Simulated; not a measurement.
Program: an electronic-structure code. Geometries: PBE0-D4/def2-TZVP. ΔE: electronic, gas phase. CCSD(T)/CBS adds triple-zeta CCSD(T) − MP2 to the extrapolated MP2 energy (def2 sets, frozen cores). This one scheme is used for every species. DFT in def2-TZVPP. B3LYP here is the variant with VWN-RPA as its local correlation; programs differ in this. One conformer a species, not always the lowest.

`O=C[SiH2][SiH2]F` + `ClC1CO1` → `F[SiH2][SiH2]Cl` + `O=CC1CO1`  (formal exchange of groups at the Si–C bond)

`O=C[SiH2][SiH2]F`:

Cartesian coordinates in Å:
```
O 2.098 -0.102 0.703
C 1.285 0.666 1.157
Si -0.520 0.674 0.479
Si -0.501 -0.986 -1.180
F -1.962 -1.087 -1.843
H 1.591 1.365 1.970
H -0.828 2.037 -0.039
H -1.452 0.387 1.605
H -0.175 -2.310 -0.597
H 0.463 -0.645 -2.255
```

`ClC1CO1`:

Cartesian coordinates in Å:
```
Cl -0.531 -1.082 1.735
C 0.357 -0.151 0.542
C -0.257 0.182 -0.731
O -0.068 1.146 0.310
H 1.425 -0.303 0.654
H -1.288 -0.115 -0.898
H 0.362 0.323 -1.612
```

`F[SiH2][SiH2]Cl`:

Z-matrix (Å, degrees):
```
Si
Si 1 2.344
F 1 1.606 2 110.1
H 1 1.485 2 110.2 3 119.4
H 1 1.485 2 110.2 3 -119.4
Cl 2 2.065 1 104.9 3 179.9
H 2 1.484 1 112.9 3 62.2
H 2 1.484 1 112.9 3 -62.4
```

`O=CC1CO1`:

Z-matrix (Å, degrees):
```
C
C 1 1.484
O 1 1.420 2 114.9
C 1 1.469 2 117.9 3 -65.7
H 1 1.087 2 116.5 3 141.4
O 2 1.199 1 123.9 3 -155.5
H 2 1.112 1 113.8 3 24.9
H 4 1.087 1 118.0 2 -151.4
H 4 1.088 1 119.5 2 -0.4
```

(1) Is it downhill or uphill in electronic energy at CCSD(T)/CBS, and by how much? (An estimate is asked.)

(2) What do these levels give: PBE0-D4, B3LYP-D4, ωB97M-V, B2PLYP, r2SCAN, B3LYP, HF/def2-TZVPP, MP2/def2-TZVPP, SCS-MP2/def2-TZVPP, CCSD/def2-TZVPP, CCSD(T)/def2-TZVPP, CCSD/CBS(def2)? (Best estimate.)

Largest T1 diagnostic among the species: 0.015.

Answers

(1) Computed: Downhill: ΔE = -163.5 kJ/mol.

(2) The calculation gave: PBE0-D4 -162.4, B3LYP-D4 -159.7, ωB97M-V -161.9, B2PLYP -163.8, r2SCAN -164.5, B3LYP -161.0, HF/def2-TZVPP -180.0, MP2/def2-TZVPP -168.8, SCS-MP2/def2-TZVPP -165.8, CCSD/def2-TZVPP -164.6, CCSD(T)/def2-TZVPP -161.3, CCSD/CBS(def2) -166.8 kJ/mol.

From PBE to PBE0 (25 % exact exchange), in def2-TZVPP and without D4, ΔE moves by −9.6 kJ/mol. In def2-TZVPP, CCSD(T) changes the Hartree–Fock value by +18.7 kJ/mol (the triples alone add +3.3 kJ/mol) and MP2 changes it by +11.2 kJ/mol.

Wall-clock times of runs on species here (7 to 10 atoms): PBE0-D4/def2-TZVPP single point (4 runs), 1.5 to 3.2 s each on 2 to 4 threads; B3LYP-D4/def2-TZVPP single point (4 runs), 1.9 to 4.8 s each on 2 to 4 threads; B97M-V/def2-TZVPP single point (2 runs), 4.5 to 6.5 s each on 4 threads; PBE0-D4/def2-TZVP relaxation (4 runs), 11 to 37 s each on 2 to 4 threads; CCSD(T)/def2-TZVPP single point (4 runs), 11 s to 2.3 min each on 2 to 4 threads, plus one NVIDIA H100 GPU for one of the runs; PBE0-D4/def2-TZVP vibrational analysis (2 runs), 45 to 80 s each on 4 threads. They ran on AMD EPYC 7R13 or Arm Neoverse V1 (where recorded). Some hosts and some GPUs were shared with other jobs. The program was a development build.
